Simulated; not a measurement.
Results of a calculation; reference values are marked as such.
Np LIV, 40 electrons, occupied as [Kr] 4d4.

Code: a radial shooting solver on a logarithmic mesh with Libxc functionals. Model: non-relativistic Kohn-Sham, PBE, spin-polarised, spherical densities, point nucleus; open shells are filled with parallel spins first (spin-orbit coupling, left out, can overturn this in heavy ions); relativity is left out, which matters for an element this heavy.

Energy parts (eV):
total: -660038.83
kinetic: 659975.78
electron-nucleus: -1442382.70
Hartree: 131312.36
exchange-correlation: -8944.27

Orbitals (lengths in bohr, moments of r in powers of bohr; <r^-3> diverges for s and p1/2; r(max) is where P^2 peaks):
| orbital | occ. | eigenvalue (eV) | <r^-3> | <r^4> | <r> | r(max) |
|---|---|---|---|---|---|---|
| 1s up | 1 | -105510.0 | - | 3.138e-07 | 0.01626 | 0.01080 |
| 1s down | 1 | -105509.9 | - | 3.138e-07 | 0.01626 | 0.01080 |
| 2s up | 1 | -20623.90 | - | 0.00004880 | 0.06797 | 0.05838 |
| 2s down | 1 | -20616.83 | - | 0.00004880 | 0.06796 | 0.05837 |
| 2p up | 3 | -20053.22 | 29130 | 0.00003023 | 0.05731 | 0.04518 |
| 2p down | 3 | -20047.77 | 29140 | 0.00003022 | 0.05730 | 0.04517 |
| 3s up | 1 | -7169.683 | - | 0.001462 | 0.1667 | 0.1566 |
| 3s down | 1 | -7165.667 | - | 0.001456 | 0.1666 | 0.1565 |
| 3p up | 3 | -6900.539 | 6833 | 0.001258 | 0.1578 | 0.1466 |
| 3p down | 3 | -6896.716 | 6839 | 0.001253 | 0.1577 | 0.1466 |
| 3d up | 5 | -6407.122 | 1241 | 0.0007879 | 0.1365 | 0.1140 |
| 3d down | 5 | -6401.794 | 1241 | 0.0007861 | 0.1365 | 0.1141 |
| 4s up | 1 | -3443.493 | - | 0.01934 | 0.3252 | 0.3225 |
| 4s down | 1 | -3429.215 | - | 0.01944 | 0.3256 | 0.3226 |
| 4p up | 3 | -3319.787 | 2281 | 0.01875 | 0.3203 | 0.3169 |
| 4p down | 3 | -3305.282 | 2271 | 0.01885 | 0.3208 | 0.3170 |
| 4d up | 4 | -3099.752 | 400.9 | 0.01671 | 0.3068 | 0.2993 |
| 4d down | 0 | -3084.744 | 400.3 | 0.01681 | 0.3071 | 0.2993 |
| 5s up | 0 | -2016.899 | - | 0.1457 | 0.5449 | 0.5645 |
| 5s down | 0 | -2011.112 | - | 0.1467 | 0.5458 | 0.5654 |
| 5p up | 0 | -1955.219 | 1006 | 0.1477 | 0.5445 | 0.5646 |
| 5p down | 0 | -1949.450 | 1002 | 0.1488 | 0.5455 | 0.5655 |

The highest occupied level is 4d up at -3099.8 eV. For comparison, the ionisation energy in NIST's Atomic Spectra Database is 3181 eV (theoretical). In exact Kohn-Sham theory the highest level is minus the ionisation energy; the functional's error, spin-orbit coupling or QED terms that a run lacks, the filling of open shells and the uncertainty of a tabulated value can all part the two. Spin moment in Bohr magnetons: 4. The electron density at the nucleus is 5.813e+05 e/bohr^3. Summed over all electrons, <r^2> = 1.850 bohr^2, which gives a Langevin (diamagnetic) susceptibility term of -1.47 x 10^-6 cm^3/mol. The density falls to 0.001 e/bohr^3 at r = 0.86 bohr.

The run behind this took 0.16 s of wall time on one thread (processor not recorded).
